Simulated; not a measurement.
Reactions of `C[Si](C)(F)F`.

Isolated molecules relaxed with PBE0-D4/def2-TZVP; ΔE leaves out vibrations. CCSD(T)/CBS adds triple-zeta CCSD(T) − MP2 to the extrapolated MP2 energy (def2 sets, frozen cores). This one scheme is used for every species. DFT in def2-TZVPP. For Ga, Ge outer-core shells are correlated without core-valence functions, which leaves a few kJ/mol of doubt a bond. Scalar relativity is left out up to krypton. One conformer a species, not always the lowest.

```tsv
reaction	CCSD(T)/CBS(def2) (kcal/mol)
`C[Si](C)(F)F` + `[OH][Ga]([F])[SH]` → `C[O][Ga]([F])[SH]` + `C[SiH](F)F`	?
`C[Si](C)(F)F` + `NB(F)[SiH3]` → `C[SiH2]B(N)F` + `C[SiH](F)F`	4.0
`C[Si](C)(F)F` + `[GaH3]` → `C[Si](C)(F)[GaH2]` + H–F	?
`C[Si](C)(F)F` + `[OH][Al]([SH])[SH]` → `C[O][Al]([SH])[SH]` + `C[SiH](F)F`	27.3
`C[Si](C)(F)F` + GeH₄ → `C[Si](F)(F)[GeH3]` + CH₄	0.5
`C[Si](C)(F)F` + `[NH2][GeH3]` → `C[NH][GeH3]` + `C[SiH](F)F`	22.8
```

(1) Fill in the missing values. (An estimate is asked.)

Largest T1 diagnostic: 0.014, for `[OH][Ga]([F])[SH]`.

Results:

(1) The program gave: `C[Si](C)(F)F` + `[OH][Ga]([F])[SH]` → `C[O][Ga]([F])[SH]` + `C[SiH](F)F`: +27.9 kcal/mol; `C[Si](C)(F)F` + `[GaH3]` → `C[Si](C)(F)[GaH2]` + H–F: +37.8 kcal/mol.

Wall-clock times of runs on species here: PBE0-D4/def2-TZVP vibrational analysis (13 runs), 1.2 s to 2.8 min each. They ran on 2 to 4 threads of various AMD EPYC, Arm Neoverse and Intel Xeon processors (where recorded), plus one NVIDIA H100 GPU for 2 of the runs. Some shared hosts and GPUs; development build.
